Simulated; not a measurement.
Question: Method: scalar-relativistic Kohn-Sham, PBE, spin-polarised, spherical densities, finite nucleus; open shells are filled with parallel spins first (spin-orbit coupling, left out, can overturn this in heavy ions); Fermi nuclear charge, rms radius of each element as measured or else 0.836 A^(1/3) + 0.57 fm; computed with a radial shooting solver on a logarithmic mesh with Libxc functionals. Each species is in its NIST ground configuration. Rank Mg4+, Ra4+, Sr4+, Ba4+, Ca4+ by mean radius of the outermost orbital (bohr), largest first.

Answer: Ra4+ 1.94, Ba4+ 1.78, Sr4+ 1.45, Ca4+ 1.17, Mg4+ 0.654.

Cost: 10 timed runs behind this took 0.05 to 0.23 s of wall time each (median 0.12 s), on one thread (processor not recorded).
